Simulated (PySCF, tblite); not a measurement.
Isomers of C5H7O2S (doublet state), one GFN2-xTB conformer each. Single-point energies are computed at B3LYP/pcH-1 (PySCF, gas phase, no added dispersion term), electronic only. GFN2-xTB treats the open shell by occupation alone, and not every SCF solution was tested for stability.

Question: Rank them by B3LYP/pcH-1 energy, lowest first (kJ/mol).
A. `[H]/[C:1]=[CH:2]\[S:3](=[O:4])(=[O:5])[CH2:6][CH:7]=[CH2:8]` (doublet state) with C1–C2–S3–O4 -13°, C2–S3–C6–C7 65°, S3–C6–C7–C8 -99°
B. `[CH2:1]=[C:2][CH2:3][S:4](=[O:5])(=[O:6])[CH:7]=[CH2:8]` (doublet state) with C1–C2–C3–S4 -1°, C2–C3–S4–O5 -70°, C3–S4–C7–C8 -97°
C. `[H]/[C:1]=[CH:2]\[CH2:3][S:4](=[O:5])(=[O:6])[CH:7]=[CH2:8]` (doublet state) with C1–C2–C3–S4 115°, C2–C3–S4–O5 -173°, C3–S4–C7–C8 -105°
D. `[CH2:1][O:2][C:3]1=[C:4]([S@:5]([CH3:6])=[O:7])[CH2:8]1` (doublet state) with H–C1–O2–C3 180° and -1°, C1–O2–C3–C4 -174°, C3–C4–S5–C6 138°
E. `[CH2:1][S@@:2](=[O:3])/[C:4]([CH:5]=[O:6])=[CH:7]/[CH3:8]` (doublet state) with H–C1–S2–O3 173° and 22°, C1–S2–C4–C5 74°, S2–C4–C5–O6 0°
F. `[CH3:1][C:2]1=[C:3][S:4](=[O:5])(=[O:6])[CH2:7][CH2:8]1` (doublet state) with C2–C3–S4–O5 -129°, C3–S4–C7–C8 24°, S4–C7–C8–C2 -27°, C1–C2–C8–C7 -162°

Answer: E (0.0), F (87.9), B (146.2), C (157.6), A (163.0), D (234.0).

As drawn, the highest has a three-membered ring, which the lowest lacks. Neighbours under 21 kJ/mol apart (C=[C]CS(=O)(=O)C=C and [H]/[C]=C\CS(=O)(=O)C=C; [H]/[C]=C\CS(=O)(=O)C=C and [H]/[C]=C\S(=O)(=O)CC=C) can change places with a better method, another conformer or zero-point energy. GFN2-xTB itself gives, in the same order: 50.8, 0.0, 116.8, 158.1, 109.9, 152.3. GFN2-xTB puts CC1=[C]S(=O)(=O)CC1 lowest instead; measured from each level's own lowest isomer, the values differ by up to 87.9 kJ/mol (CC1=[C]S(=O)(=O)CC1: 0.0 against 87.9).

Question: What happens when harmonic zero-point energies from GFN2-xTB frequencies are added?

Answer: 
```json
{"SMILES": "[CH2][S@@](=O)/C(C=O)=C/C", "ZPE (kJ/mol)": "274.2", "electronic (kJ/mol)": "0.0", "with ZPE (kJ/mol)": "0.0"}
{"SMILES": "CC1=[C]S(=O)(=O)CC1", "ZPE (kJ/mol)": "290.6", "electronic (kJ/mol)": "87.9", "with ZPE (kJ/mol)": "104.3"}
{"SMILES": "C=[C]CS(=O)(=O)C=C", "ZPE (kJ/mol)": "272.1", "electronic (kJ/mol)": "146.2", "with ZPE (kJ/mol)": "144.1"}
{"SMILES": "[H]/[C]=C\\CS(=O)(=O)C=C", "ZPE (kJ/mol)": "276.0", "electronic (kJ/mol)": "157.6", "with ZPE (kJ/mol)": "159.4"}
{"SMILES": "[H]/[C]=C\\S(=O)(=O)CC=C", "ZPE (kJ/mol)": "273.3", "electronic (kJ/mol)": "163.0", "with ZPE (kJ/mol)": "162.1"}
{"SMILES": "[CH2]OC1=C([S@](C)=O)C1", "ZPE (kJ/mol)": "275.6", "electronic (kJ/mol)": "234.0", "with ZPE (kJ/mol)": "235.4"}
```

The zero-point energies span 18.5 kJ/mol. The order is unchanged.

Wall time of the runs with 15 atoms in the input: PySCF (6 runs), 47 s to 2.4 min each. They ran on one thread of various AMD EPYC and Arm Neoverse processors. The times give a sense of scale. The hosts were shared, so the times are rough.
